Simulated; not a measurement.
Species: neutral darmstadtium. Configuration: [Rn] 5f14 6d9 7s1 (a chosen configuration; the ground configuration is not known).

Method: Dirac Kohn-Sham, BLYP, spin-unpolarised, spherical densities, finite nucleus; open shells fill j = l - 1/2 first; Fermi nuclear charge, rms radius 6.05 fm (estimated from 0.836 A^(1/3) + 0.57 fm); computed with a radial shooting solver on a logarithmic mesh with Libxc functionals.

Energy parts (hartree):
total: -45063.6703
kinetic: 63032.2166
electron-nucleus: -123606.7220
Hartree: 16190.1740
exchange-correlation: -679.3390

Orbitals (lengths in bohr, moments of r in powers of bohr; r(max) is where P^2 peaks):
| orbital | occ. | eigenvalue (hartree) | r(max) |
|---|---|---|---|
| 1s1/2 | 2 | -6695.864 | 0.005544 |
| 2s1/2 | 2 | -1348.035 | 0.03588 |
| 2p1/2 | 2 | -1312.902 | 0.02367 |
| 2p3/2 | 4 | -953.2581 | 0.03533 |
| 3s1/2 | 2 | -358.9787 | 0.1030 |
| 3p1/2 | 2 | -341.7180 | 0.09383 |
| 3p3/2 | 4 | -255.1564 | 0.1165 |
| 3d3/2 | 4 | -227.8974 | 0.08816 |
| 3d5/2 | 6 | -212.7589 | 0.09374 |
| 4s1/2 | 2 | -101.1540 | 0.2282 |
| 4p1/2 | 2 | -92.73284 | 0.2225 |
| 4p3/2 | 4 | -68.26605 | 0.2640 |
| 4d3/2 | 4 | -55.09058 | 0.2501 |
| 4d5/2 | 6 | -51.06081 | 0.2609 |
| 4f5/2 | 6 | -33.74626 | 0.2138 |
| 4f7/2 | 8 | -32.57017 | 0.2184 |
| 5s1/2 | 2 | -25.50187 | 0.4560 |
| 5p1/2 | 2 | -21.77679 | 0.4607 |
| 5p3/2 | 4 | -14.88330 | 0.5397 |
| 5d3/2 | 4 | -9.44182 | 0.5597 |
| 5d5/2 | 6 | -8.45559 | 0.5824 |
| 5f5/2 | 6 | -2.11407 | 0.6348 |
| 5f7/2 | 8 | -1.91718 | 0.6479 |
| 6s1/2 | 2 | -4.29202 | 0.9143 |
| 6p1/2 | 2 | -2.99781 | 0.9642 |
| 6p3/2 | 4 | -1.65633 | 1.165 |
| 6d3/2 | 4 | -0.26061 | 1.444 |
| 6d5/2 | 5 | -0.17269 | 1.545 |
| 7s1/2 | 1 | -0.29067 | 2.234 |
| 7p1/2 | 0 | -0.08417 | 2.823 |

The highest occupied level is 6d5/2 at -4.699 eV. The density falls to 0.001 e/bohr^3 at r = 4.48 bohr.

The calculation behind this needed 0.22 s on one thread (processor not recorded).
